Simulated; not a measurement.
Reactions of `CC(=O)OB(Cl)Cl`.

Program: an electronic-structure code. Geometries: PBE0-D4/def2-TZVP. ΔE: electronic, gas phase. CBS: MP2 limit from def2 TZ/QZ plus the TZ coupled-cluster correction, frozen cores. This one scheme is used for every species, atoms too. For atomizations the MP2-based limit and the directly extrapolated one differ by several kJ/mol either way, and by 10 to 25 for some Ge, Se and Sn compounds, so smaller differences from it don't rank the levels. No spin–orbit coupling; open shells (•) take unrestricted orbitals. Spin–orbit coupling would lower the free atoms: a little for B, C, Cl, O. Each species was taken in one conformer, which may not be the lowest.

(1) Order these by ΔE at CCSD(T)/CBS, lowest first. (An estimate is asked.)
A. `CC(=O)OB(Cl)Cl` + `C=CC[SiH2]F` → `C=CCB(Cl)Cl` + `CC(=O)O[SiH2]F`
B. `CC(=O)OB(Cl)Cl` + CH₄ → `CB(Cl)OC(C)=O` + HCl
C. `CC(=O)OB(Cl)Cl` → B• + 2 C• + 2 Cl• + 3 H• + 2 O•
D. `CC(=O)OB(Cl)Cl` + `OB(F)F` → `CC(=O)OB(F)F` + `OB(Cl)Cl`
E. `CC(=O)OB(Cl)Cl` + H₂O → `OB(Cl)Cl` + `CC(=O)O`
F. `CC(=O)OB(Cl)Cl` → `CB(Cl)Cl` + `O=C=O`

Largest T1 diagnostic: 0.018, for `O=C=O`.

## Answers

(1) E (-41.4 kJ/mol), A (-19.7 kJ/mol), D (-2.5 kJ/mol), F (+52.0 kJ/mol), B (+63.5 kJ/mol), C (+4268.0 kJ/mol).

Wall-clock times of runs on species here: PBE0-D4/def2-TZVP vibrational analysis (13 runs), 0.8 s to 4.9 min each. They ran on 2 to 4 threads of various AMD EPYC, Arm Neoverse and Intel Xeon processors (where recorded), plus one NVIDIA H100 GPU for one of the runs. Some shared hosts and GPUs; development build.
